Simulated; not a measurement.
One group Y is varied and pulled off as a radical: Y-Te(OH). All species are isolated molecules in the gas phase. Each species was relaxed from one start; no search for lower structures was made at this level. In the def2 sets, heavy atoms carry core potentials. Strings in code marks are SMILES.

Level of theory: CAM-B3LYP-D3(BJ)/def2-TZVP // B3LYP-D3(BJ)/def2-SVP. All candidates: neutral, multiplicity 1.

HOMO–LUMO gap: 6.71 eV
HOMO: -7.30 eV
LUMO: -0.58 eV

Task: Identify which member has these values.
(A) `O[Te]C(F)(F)F` (H–O–Te–C torsion 85°)
(B) `CC[Te]O` (C–C–Te–O torsion 48°, C–Te–O–H torsion 90°)
(C) `O[Te]CC(F)(F)F` (H–O–Te–C torsion -81°, O–Te–C–C torsion 80°)
(D) `O[Te]c1ccccc1` (H–O–Te–C torsion 87°, O–Te–C–C torsion 9°)

Result: B, `CC[Te]O` (C–C–Te–O torsion 48°, C–Te–O–H torsion 90°). The others give `O[Te]C(F)(F)F` (H–O–Te–C torsion 85°): 6.89 eV, -8.23 eV, -1.34 eV; `O[Te]c1ccccc1` (H–O–Te–C torsion 87°, O–Te–C–C torsion 9°): 6.35 eV, -7.16 eV, -0.81 eV; `O[Te]CC(F)(F)F` (H–O–Te–C torsion -81°, O–Te–C–C torsion 80°): 6.86 eV, -7.84 eV, -0.98 eV
